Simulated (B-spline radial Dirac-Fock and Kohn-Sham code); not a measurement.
# Rf³⁺: non-radiative channels of the 2p1/2 vacancy

System: Rf³⁺, configuration [Rn] 5f14 7s1 (predicted ground configuration).

The run's input, task.json:

```json
{"items": [{
  "Z": 104,
  "q": 3,
  "cfg": [[1, 0, 2], [2, 0, 2], [2, 1, 6], [3, 0, 2], [3, 1, 6], [3, 2, 10], [4, 0, 2], [4, 1, 6], [4, 2, 10], [4, 3, 14], [5, 0, 2], [5, 1, 6], [5, 2, 10], [5, 3, 14], [6, 0, 2], [6, 1, 6], [7, 0, 1]],
  "A": 267,
  "rrms": 5.9532,
  "do": ["binding", "quiet", "decay"],
  "holes": ["K", "L1", "L2", "L3", "M1", "M2", "M3", "M4", "M5", "N1", "N2", "N3", "N4", "N5", "N6", "N7"]
}]}
```

Command: `python xray_run.py task.json out`

These are calculated numbers from a B-spline atomic structure program; the model is one-electron (LDA, Dirac) transition rates at Dirac-Fock energies. Kinetic energies are configuration averages from the vacuum level; the two-hole energies are estimated from single-hole states.

```
transition  kinetic energy (eV)  width (meV)  share (%)
   L2-L3M3                895.9          195        3.4
   L2-L3M4               1572.1         1230       21.4
   L2-L3M5               1900.8          258        4.5
   L2-L3N2               4942.1          283        4.9
   L2-L3N4               5761.1          262        4.6
   L2-L3N5               5847.6         57.2        1.0
   L2-L3O2               6579.8         69.4        1.2
   L2-L3O4               6846.3         58.3        1.0
   L2-M1M2              13911.7          183        3.2
   L2-M2M2              14345.0          179        3.1
   L2-M2M3              16068.9          381        6.7
   L2-M2M4              16771.1          157        2.7
   L2-M2M5              17072.9          206        3.6
   L2-M3M4              18470.7          169        3.0
   L2-M4M4              19159.8          109        1.9
   L2-M4M5              19473.5          431        7.5
   L2-M2N1              19877.0         51.8        0.9
   L2-M2N2              20095.8         81.5        1.4
   L2-M2N3              20573.3          103        1.8
   L2-M2N5              20992.4         56.1        1.0
   L2-M3N2              21793.7         67.4        1.2
   L2-M4N4              23313.2         48.7        0.9
   L2-M4N5              23394.7          107        1.9
   L2-M5N4              23623.9         78.3        1.4
```

Coster-Kronig rates are the weakest part of this model and often come out 1.5 to 2.5 times too large. The listed channels hold 84 % of the non-radiative rate. Summed by principal shells, of 5.73 eV in all: LMM 33.1 %, LLM 29.4 %, LMN 15.5 %, LLN 12.2 %, LMO 3.7 %, LLO 2.8 %.
